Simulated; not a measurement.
`B[CH2][GeH2][CH3]` + CH₃SH → `C[S][GeH2][CH3]` + `BC`  (ligand exchange at a Ge–C bond)

Gas-phase electronic energies from the program, PBE0-D4/def2-TZVP geometries. CBS: MP2 limit from def2 TZ/QZ plus the TZ coupled-cluster correction, frozen cores. This one scheme is used for every species. DFT in def2-TZVPP. B3LYP here is the variant with VWN-RPA as its local correlation; programs differ in this. For Ge outer-core shells are correlated without core-valence functions, which leaves a few kJ/mol of doubt a bond. Scalar relativity is left out up to krypton. One conformer a species, not always the lowest.

Question: Is it downhill or uphill in electronic energy at CCSD(T)/CBS, and by how much? (Estimate.)

Answer: the program gave: Downhill: ΔE = -0.41 eV.

Question: What do these levels give: r2SCAN-D4, PBE0-D4, B3LYP-D4, B3LYP, SCS-MP2/def2-TZVPP, HF/CBS(def2)? (Best estimate.)

Answer: the program gave: r2SCAN-D4 -0.44, PBE0-D4 -0.44, B3LYP-D4 -0.48, B3LYP -0.46, SCS-MP2/def2-TZVPP -0.41, HF/CBS(def2) -0.57 eV.

Largest T1 diagnostic among the species: 0.011.

In def2-TZVPP, CCSD(T) changes the Hartree–Fock value by +0.19 eV (the triples alone add +0.02 eV) and MP2 changes it by +0.17 eV.

Wall-clock times of runs on species here (6 to 13 atoms): PBE0-D4/def2-TZVPP single point (4 runs), 0.35 to 2.9 s each; CCSD(T)/def2-TZVPP single point (4 runs), 1.4 s to 3.1 min each. They ran on 2 to 4 threads of various AMD EPYC, Arm Neoverse and Intel Xeon processors (where recorded). Some hosts were shared, so the times are rough. The program was a development build.
